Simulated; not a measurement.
One start relaxed at several levels (unnamed code in def2-TZVP with def2 ECPs; PBE unrestricted, r2SCAN unrestricted, B3LYP (VWN5) unrestricted, PBE0 unrestricted): RhN, multiplicity 1.

```xyz
2

Rh     0.0065    -0.0072    -1.0953
N     -0.0065     0.0072     1.0953
```
Charge 0, spin multiplicity 1.

Bonds are judged by distance (1.2 times the sum of covalent radii, 1.32 for bridging hydrogen, 1.5 where pieces are held stiffly; atoms across a flat four-ring of two O, N, S or halogen bridges, and doubly bridged s-block atoms, are not joined).

The multiplicity alone is fixed; the levels may sit in different spatial states. CCSD(T) was run as well and is left out as doubtful (T1 = 0.058).

```csv
level,first stationary point,lowering from it (kcal/mol),final structure,point group,N–Rh bonds (Å),lowest mode (cm⁻¹),"rough cost (core-s, shared machine)"
PBE,minimum,0.0,same bonds,C∞v,1.619,1009,100
r2SCAN,minimum,0.0,same bonds,C∞v,1.607,1043,200
B3LYP (VWN5),minimum,0.0,same bonds,C∞v,1.625,726,200
PBE0,minimum,0.0,same bonds,C∞v,(withheld),(withheld),100
```

The B3LYP (VWN5) mode of 726 cm⁻¹ is doubtful: it is far below the PBE and r2SCAN values at nearly the same bond length, and the same level gives 995 cm⁻¹ at multiplicity 3.

Estimate the withheld PBE0 entries.


- PBE0, N–Rh bonds (Å): 1.623
- PBE0, lowest mode (cm⁻¹): 1013

Spin–orbit coupling is left out, which matters for heavy atoms.
PBE: At this level the state lies 1.00 kcal/mol above the end found at multiplicity 3.
PBE: With <S²> = 0.75, this M_S = 0 solution mixes singlet and triplet and is not a pure singlet.
r2SCAN: At this level the state lies 1.84 kcal/mol above the end found at multiplicity 3.
r2SCAN: With <S²> = 0.89, this M_S = 0 solution mixes singlet and triplet and is not a pure singlet.
B3LYP (VWN5): At this level the state lies 3.28 kcal/mol above the end found at multiplicity 3.
B3LYP (VWN5): With <S²> = 0.92, this M_S = 0 solution mixes singlet and triplet and is not a pure singlet.
PBE0: At this level the state lies 3.93 kcal/mol above the end found at multiplicity 3.
PBE0: With <S²> = 1.01, this M_S = 0 solution mixes singlet and triplet and is not a pure singlet.
